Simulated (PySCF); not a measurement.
PySCF job for BH₂, SMILES [BH2] (connectivity only; charge and spin as stated), charge +1, multiplicity 1, r2SCAN/def2-TZVPD. The structure is a stationary point at PBE0-D3(BJ)/def2-TZVPD. The spin state was assumed, not searched. The isomer is the one that the SMILES or the coordinates give; other isomers of the formula were not compared.

```python
import numpy as np
from pyscf import gto, scf, dft, lo
from pyscf.data import radii
from pyscf.prop.polarizability import rks as pol

mol = gto.M(
    atom='''
    B     0.00000000    0.00000000    0.00000000
    H     0.00000000    0.00000000   -1.17919651
    H     0.00000000    0.00000000    1.17919651
    ''',
    basis='def2-TZVPD',
    charge=1,
    spin=0,
    symmetry=True,
    symmetry_subgroup='D2h',
    max_memory=1600,
    verbose=4,
)
mf = dft.RKS(mol, xc='r2scan').density_fit(auxbasis='def2-universal-jkfit')
mf.grids.level = 4
mf.conv_tol = 1e-10
mf.max_cycle = 100
mf.kernel()
mf.analyze()

# [left out here: the lines that compute and print the populations, bond orders and multipoles]
```

Program output:

```
PySCF version 2.14.0

[INPUT] verbose = 4
[INPUT] num. atoms = 3
[INPUT] num. electrons = 6
[INPUT] charge = 1
[INPUT] spin (= nelec alpha-beta = 2S) = 0
[INPUT] symmetry True subgroup D2h
[INPUT] Mole.unit = angstrom
[INPUT] Symbol           X                Y                Z      unit          X                Y                Z       unit  Magmom
[INPUT]  1 B      0.000000000000   0.000000000000   0.000000000000 AA    0.000000000000   0.000000000000   0.000000000000 Bohr   0.0
[INPUT]  2 H      0.000000000000   0.000000000000  -1.179196510000 AA    0.000000000000   0.000000000000  -2.228358450943 Bohr   0.0
[INPUT]  3 H      0.000000000000   0.000000000000   1.179196510000 AA    0.000000000000   0.000000000000   2.228358450943 Bohr   0.0

nuclear repulsion = 4.71198877162552
point group symmetry = Dooh, use subgroup D2h
symmetry origin: [0. 0. 0.]
symmetry axis x: [1. 0. 0.]
symmetry axis y: [0. 1. 0.]
symmetry axis z: [0. 0. 1.]
num. orbitals of irrep Ag = 17
num. orbitals of irrep B1g = 3
num. orbitals of irrep B2g = 5
num. orbitals of irrep B3g = 5
num. orbitals of irrep Au = 1
num. orbitals of irrep B1u = 10
num. orbitals of irrep B2u = 7
num. orbitals of irrep B3u = 7
number of shells = 23
number of NR pGTOs = 74
number of NR cGTOs = 55
basis = def2-TZVPD
ecp = {}


[settings echo left out]
init E= -25.7628833888514
HOMO (B1u) = -0.415000991331248  LUMO (B2u) = -0.133177046749412  gap/eV = 7.66882
cycle= 1 E= -25.5863940768053  delta_E= 0.176  |g|= 0.21  |ddm|= 1.02
HOMO (B1u) = -0.74530521643133  LUMO (B2u) = -0.471246755111172  gap/eV = 7.45751
cycle= 2 E= -25.6012084154684  delta_E= -0.0148  |g|= 0.112  |ddm|= 0.474
HOMO (B1u) = -0.714146352773579  LUMO (B2u) = -0.427629446590541  gap/eV = 7.79652
cycle= 3 E= -25.6053609642746  delta_E= -0.00415  |g|= 0.0054  |ddm|= 0.134
HOMO (B1u) = -0.709776125835528  LUMO (B2u) = -0.423859795819978  gap/eV = 7.78018
cycle= 4 E= -25.6053676620033  delta_E= -6.7e-06  |g|= 0.00052  |ddm|= 0.0171
HOMO (B1u) = -0.710201782127607  LUMO (B3u) = -0.424087104772997  gap/eV = 7.78558
cycle= 5 E= -25.6053678138816  delta_E= -1.52e-07  |g|= 6.71e-05  |ddm|= 0.000808
HOMO (B1u) = -0.710185180080605  LUMO (B2u) = -0.424081316353552  gap/eV = 7.78528
cycle= 6 E= -25.6053678160312  delta_E= -2.15e-09  |g|= 7.86e-06  |ddm|= 0.000206
HOMO (B1u) = -0.710186151471847  LUMO (B3u) = -0.424081496555165  gap/eV = 7.78530
cycle= 7 E= -25.605367816062  delta_E= -3.07e-11  |g|= 5.95e-07  |ddm|= 6.13e-05
HOMO (B1u) = -0.710186032317619  LUMO (B3u) = -0.42408145734085  gap/eV = 7.78530
Extra cycle  E= -25.6053678160621  delta_E= -1.49e-13  |g|= 1.3e-07  |ddm|= 6.42e-06
converged SCF energy = -25.6053678160621
**** SCF Summaries ****
Total Energy =                         -25.605367816062113
Nuclear Repulsion Energy =               4.711988771625521
One-electron Energy =                  -40.481693040160408
Two-electron Energy =                   10.164336452472773
Two-electron Coulomb Energy =           14.584285716121647
DFT Exchange-Correlation Energy =       -4.419949263648874
HOMO-LUMO gap [eV] =                     7.785302031780878
Wave-function symmetry = Ag
occupancy for each irrep:     Ag  B1g  B2g  B3g   Au  B1u  B2u  B3u
                               2    0    0    0    0    1    0    0
**** MO energy ****
MO #1 (Ag #1), energy= -7.10016076737749 occ= 2
MO #2 (Ag #2), energy= -0.802816633883161 occ= 2
MO #3 (B1u #1), energy= -0.710186032317619 occ= 2
MO #4 (B2u #1), energy= -0.42408145734085 occ= 0
MO #5 (B3u #1), energy= -0.42408145734085 occ= 0
MO #6 (Ag #3), energy= -0.206387899857628 occ= 0
MO #7 (Ag #4), energy= -0.105366710108873 occ= 0
MO #8 (B1u #2), energy= -0.0527420624799787 occ= 0
MO #9 (B2g #1), energy= -0.0167827164400274 occ= 0
MO #10 (B3g #1), energy= -0.0167827164400276 occ= 0
MO #11 (B2u #2), energy= -0.0130137463795507 occ= 0
MO #12 (B3u #2), energy= -0.0130137463795509 occ= 0
MO #13 (Ag #5), energy= -0.00169414338320983 occ= 0
MO #14 (B1g #1), energy= -0.00165090351465008 occ= 0
MO #15 (Ag #6), energy= 0.037078363805243 occ= 0
MO #16 (Ag #7), energy= 0.105329507328181 occ= 0
MO #17 (B1u #3), energy= 0.125088417628831 occ= 0
MO #18 (B2g #2), energy= 0.154055063277244 occ= 0
MO #19 (B3g #2), energy= 0.154055063277245 occ= 0
MO #20 (B2u #3), energy= 0.183254706581881 occ= 0
MO #21 (B3u #3), energy= 0.18325470658188 occ= 0
MO #22 (B1u #4), energy= 0.26760076984733 occ= 0
MO #23 (Ag #8), energy= 0.300370392639589 occ= 0
MO #24 (B1g #2), energy= 0.300402514874521 occ= 0
MO #25 (Ag #9), energy= 0.34042195640402 occ= 0
MO #26 (Ag #10), energy= 0.413978854812791 occ= 0
MO #27 (B1u #5), energy= 0.451474865652191 occ= 0
MO #28 (B2g #3), energy= 0.500031087637808 occ= 0
MO #29 (B3g #3), energy= 0.500031087637811 occ= 0
MO #30 (B2u #4), energy= 0.661127520476427 occ= 0
MO #31 (B3u #4), energy= 0.661127520476427 occ= 0
MO #32 (Ag #11), energy= 0.739922192822014 occ= 0
MO #33 (B1u #6), energy= 0.853997835951148 occ= 0
MO #34 (Ag #12), energy= 1.01369469146084 occ= 0
MO #35 (B2u #5), energy= 1.18604836320434 occ= 0
MO #36 (B3u #5), energy= 1.18604836320434 occ= 0
MO #37 (Au #1), energy= 1.3826181522323 occ= 0
MO #38 (B1u #7), energy= 1.38261958953705 occ= 0
MO #39 (B2u #6), energy= 1.45546975171594 occ= 0
MO #40 (B3u #6), energy= 1.45546975171594 occ= 0
MO #41 (B2g #4), energy= 1.51894723478172 occ= 0
MO #42 (B3g #4), energy= 1.51894723478172 occ= 0
MO #43 (Ag #13), energy= 1.51963542878187 occ= 0
MO #44 (Ag #14), energy= 1.60863619394741 occ= 0
MO #45 (B1g #3), energy= 1.60864366667128 occ= 0
MO #46 (B1u #8), energy= 1.67815642831151 occ= 0
MO #47 (B2g #5), energy= 1.88644857499796 occ= 0
MO #48 (B3g #5), energy= 1.88644857499796 occ= 0
MO #49 (B1u #9), energy= 2.3817865613722 occ= 0
MO #50 (B2u #7), energy= 2.50305450554586 occ= 0
MO #51 (B3u #7), energy= 2.50305450554587 occ= 0
MO #52 (Ag #15), energy= 2.72197868238075 occ= 0
MO #53 (Ag #16), energy= 3.32530045675118 occ= 0
MO #54 (B1u #10), energy= 3.34233622765032 occ= 0
MO #55 (Ag #17), energy= 13.7510124725582 occ= 0
 ** Mulliken pop on meta-lowdin orthogonal AOs  **
 ** Mulliken pop  **
pop of  0 B 1s            1.99984
pop of  0 B 2s            1.12029
pop of  0 B 3s            0.01454
pop of  0 B 4s            0.00036
pop of  0 B 5s            0.00009
pop of  0 B 6s            0.00010
pop of  0 B 2px           0.00000
pop of  0 B 2py           0.00000
pop of  0 B 2pz           1.14315
pop of  0 B 3px           0.00000
pop of  0 B 3py           0.00000
pop of  0 B 3pz           0.02664
pop of  0 B 4px           0.00000
pop of  0 B 4py           0.00000
pop of  0 B 4pz           0.00080
pop of  0 B 3dxy          0.00000
pop of  0 B 3dyz          0.00000
pop of  0 B 3dz^2         0.00426
pop of  0 B 3dxz          0.00000
pop of  0 B 3dx2-y2       0.00000
pop of  0 B 4dxy          0.00000
pop of  0 B 4dyz          0.00000
pop of  0 B 4dz^2         0.00069
pop of  0 B 4dxz          0.00000
pop of  0 B 4dx2-y2       0.00000
pop of  0 B 5dxy          0.00000
pop of  0 B 5dyz          0.00000
pop of  0 B 5dz^2         0.00028
pop of  0 B 5dxz          0.00000
pop of  0 B 5dx2-y2       0.00000
pop of  0 B 4f-3          0.00000
pop of  0 B 4f-2          0.00000
pop of  0 B 4f-1          0.00000
pop of  0 B 4f+0          0.00439
pop of  0 B 4f+1          0.00000
pop of  0 B 4f+2          0.00000
pop of  0 B 4f+3          0.00000
pop of  1 H 1s            0.81582
pop of  1 H 2s            0.01804
pop of  1 H 3s            0.00374
pop of  1 H 2px           0.00000
pop of  1 H 2py           0.00000
pop of  1 H 2pz           0.00373
pop of  1 H 3px           0.00000
pop of  1 H 3py           0.00000
pop of  1 H 3pz           0.00096
pop of  2 H 1s            0.81582
pop of  2 H 2s            0.01804
pop of  2 H 3s            0.00374
pop of  2 H 2px           0.00000
pop of  2 H 2py           0.00000
pop of  2 H 2pz           0.00373
pop of  2 H 3px           0.00000
pop of  2 H 3py           0.00000
pop of  2 H 3pz           0.00096
 [note: PySCF takes these on meta-Lowdin orbitals]
 ** Mulliken atomic charges  **
charge of    0B =      0.68458
charge of    1H =      0.15771
charge of    2H =      0.15771

WARN: System has nonzero charge 1; the dipole moment is origin-dependent.
Location of origin: [0. 0. 0.]

Dipole moment(X, Y, Z, Debye):  0.00000,  0.00000, -0.00000
Mulliken charges [0.2808 0.3596 0.3596] spin [0. 0. 0.]
lowdin charges [0.9075 0.0463 0.0463] spin [0. 0. 0.]
meta_lowdin charges [0.6846 0.1577 0.1577] spin [0. 0. 0.]
IAO charges [0.6808 0.1596 0.1596] spin [0. 0. 0.]
bond order B1-H2: Mayer 0.814, Wiberg (Lowdin) 1.002
bond order B1-H3: Mayer 0.814, Wiberg (Lowdin) 1.002
bond order H2-H3: Mayer 0.012, Wiberg (Lowdin) 0.153
dipole / D [ 0.  0. -0.] traceless quadrupole (Buckingham) / D A [[-0.5425  0.      0.    ]
 [ 0.     -0.5425  0.    ]
 [ 0.      0.      1.085 ]]
ESP charges [0.8002 0.0999 0.0999]
Isotropic polarizability 9.71134005218
Polarizability anisotropy 1.52560873018
```

Self-consistency was reached.

Cost: very roughly 4 core-seconds.
